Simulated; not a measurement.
A set of 12 reactions (hydrolysis), with CCSD(T)/CBS values in kJ/mol:

```
                                                                      reaction      ΔE
                   `N[CH2][Al]([OH])[SH]` + H₂O → `N[CH2][Al]([OH])[OH]` + H₂S   -22.6
                                   `CCCCCCCC(C)=O` + H₂O → `CCCCCCCO` + `CC=O`    79.2
                                             `CB(C)SS` + H₂O → `CB(C)O` + `SS`   -79.0
                                   `C[Si]1(N)CO1` + H₂O → `N[Si]1(O)CO1` + CH₄  -107.6
`C[C](C)(C)[Ge]([Cl])([Cl])[Cl]` + H₂O → `[OH][Ge]([Cl])([Cl])[Cl]` + `CC(C)C`   -11.1
       `C=[CH][Ge]([Cl])([Cl])[Cl]` + H₂O → `[OH][Ge]([Cl])([Cl])[Cl]` + `C=C`   -23.2
            `[SiH3][SiH2][GeH2][SiH3]` + H₂O → `[OH][GeH2][SiH2][SiH3]` + SiH₄    12.8
             `C[O][In]([SH])[O][SiH3]` + H₂O → `C[O][In]([OH])[O][SiH3]` + H₂S    71.6
                                   `CB(O)[SiH2]O` + H₂O → `CB(O)O` + `O[SiH3]`  -136.3
                  `N[CH2][Al]([OH])[SH]` + H₂O → `[OH][Al]([OH])[SH]` + CH₃NH₂  -151.6
        `[CH3][Ta](=[NH])([OH])[Cl]` + H₂O → `[NH]=[Ta]([OH])([OH])[Cl]` + CH₄  -166.6
                              `C[N](C)[Cd][F]` + H₂O → `C[N](C)[Cd][OH]` + H–F    32.1
```

Calculated with an electronic-structure code (gas phase, PBE0-D4/def2-TZVP geometries, no zero-point term in ΔE). CBS: MP2 limit from def2 TZ/QZ plus the TZ coupled-cluster correction, frozen cores. This one scheme is used for every species. Functionals use def2-TZVPP. B3LYP here is the variant with VWN-RPA as its local correlation; programs differ in this. def2 core potentials past Kr. For Cd, Ge, In, Ta outer-core shells are correlated without core-valence functions, which leaves a few kJ/mol of doubt a bond. Scalar relativity is left out up to krypton. Each species was taken in one conformer, which may not be the lowest. Close contacts that the SMILES don't draw, and that count in the energies: S···B 2.08 Å in `CB(C)SS`.

(1) Give the mean, mean absolute and largest difference (level minus CCSD(T)/CBS, kJ/mol) for: PBE-D4, PBE0-D4, B3LYP-D4, ωB97X-V, ωB97M-V, B2PLYP, HF/def2-TZVPP, MP2/def2-TZVPP, SCS-MP2/def2-TZVPP, HF/def2-QZVPP, MP2/def2-QZVPP, SCS-MP2/def2-QZVPP, HF/CBS(def2), MP2/CBS(def2). (Best estimate.)

The largest T1 diagnostic in the set is 0.018, for `[NH]=[Ta]([OH])([OH])[Cl]` (customary mark 0.02).

CCSD(T)/CBS is a level of theory with its own doubt, and the functionals carry their triple-zeta basis error, so these figures describe this set and don't rank the functionals.

## Answers

(1) The program gave:
```tsv
level	mean	mean absolute	largest
PBE-D4	3.4	6.6	15.8
PBE0-D4	2.3	5.1	8.7
B3LYP-D4	-5.9	6.7	-16.9
ωB97X-V	-6.5	7.6	-14.3
ωB97M-V	-4.6	5.6	-11.5
B2PLYP	-10.9	11.2	-22.5
HF/def2-TZVPP	-24.2	27.0	-64.0
MP2/def2-TZVPP	-1.6	5.2	13.6
SCS-MP2/def2-TZVPP	-7.7	7.7	-16.5
HF/def2-QZVPP	-24.6	27.7	-65.2
MP2/def2-QZVPP	0.6	4.6	15.4
SCS-MP2/def2-QZVPP	-5.7	5.7	-13.4
HF/CBS(def2)	-24.7	27.8	-65.4
MP2/CBS(def2)	2.5	4.8	17.4
```

Wall-clock times of runs on species here (2 to 28 atoms): PBE-D4/def2-TZVPP single point (33 runs), 0.2 to 12 s each on 2 to 4 threads, plus one NVIDIA H100 GPU for 4 of the runs; B3LYP-D4/def2-TZVPP single point (33 runs), 0.25 to 18 s each on 2 to 4 threads, plus one NVIDIA H100 GPU for 4 of the runs; wB97X-V/def2-TZVPP single point (33 runs), 0.4 to 27 s each on 2 to 4 threads, plus one NVIDIA H100 GPU for 4 of the runs; wB97M-V/def2-TZVPP single point (33 runs), 0.55 to 38 s each on 2 to 4 threads, plus one NVIDIA H100 GPU for 4 of the runs; PBE0-D4/def2-TZVP relaxation (33 runs), 0.6 to 83 s each on 2 to 4 threads, plus one NVIDIA H100 GPU for 5 of the runs; PBE0-D4/def2-TZVP vibrational analysis (27 runs), 0.8 s to 5.7 min each on 2 to 4 threads, plus one NVIDIA H100 GPU for one of the runs. They ran on various AMD EPYC, Arm Neoverse and Intel Xeon processors (where recorded). Some hosts and some GPUs were shared with other jobs. The program was a development build.
